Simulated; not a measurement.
Isolated molecules relaxed with PBE0-D4/def2-TZVP; ΔE leaves out vibrations. CBS: MP2 limit from def2 TZ/QZ plus the TZ coupled-cluster correction, frozen cores. This one scheme is used for every species, atoms too. DFT in def2-TZVPP. B3LYP here is the variant with VWN-RPA as its local correlation; programs differ in this. Open shells (•) are unrestricted, without spin–orbit coupling. Spin–orbit coupling would lower the free atoms: a little for C, S, Si.

Consider the atomization: `[SiH3]C1([SiH3])[SiH2]S1` → C• + 8 H• + S• + 3 Si•.

`[SiH3]C1([SiH3])[SiH2]S1`:

Cartesian coordinates in Å:
```
Si 1.431 -0.442 1.021
C -0.012 0.199 0.029
Si -1.706 -0.530 0.305
Si 0.343 0.942 -1.618
S -0.075 2.097 0.070
H 2.681 0.215 0.556
H 1.230 -0.149 2.464
H 1.548 -1.915 0.841
H -1.654 -2.005 0.110
H -2.664 0.065 -0.664
H -2.167 -0.244 1.689
H -0.683 0.850 -2.677
H 1.730 0.918 -2.126
```

```csv
level,ΔE (kJ/mol)
B3LYP,4034.3
SCS-MP2/def2-QZVPP,4125.9
```

(1) What does CCSD(T)/CBS give? (Best estimate.)

Largest T1 diagnostic among the species: 0.013.

Answers

(1) The calculation gave: +4130.2 kJ/mol. The listed levels differ from it by -95.9, -4.3 kJ/mol.

In def2-TZVPP, CCSD(T) changes the Hartree–Fock value by +950.3 kJ/mol (the triples alone add +57.4 kJ/mol) and MP2 changes it by +969.5 kJ/mol; breaking electron pairs costs correlation energy, which Hartree–Fock lacks. The D4 term adds +70.4 kJ/mol with B3LYP and +37.0 kJ/mol with PBE0; it sums over pairs of atoms, weighted by their polarisabilities, and B3LYP, whose exchange is more repulsive, gets the larger term.

For atomizations the MP2-based limit and the directly extrapolated one differ by several kJ/mol either way, and by 10 to 25 for some Ge, Se and Sn compounds, so smaller differences from it don't rank the levels.

Wall-clock times of runs on species here (13 atoms): PBE0-D4/def2-TZVPP single point, 5.5 s; PBE0-D4/def2-TZVP relaxation, 27 s; MP2/def2-QZVPP single point, 33 s; CCSD(T)/def2-TZVPP single point, 11 min. They ran on 4 threads of Arm Neoverse V2. The hosts were shared with other jobs. The program was a development build.
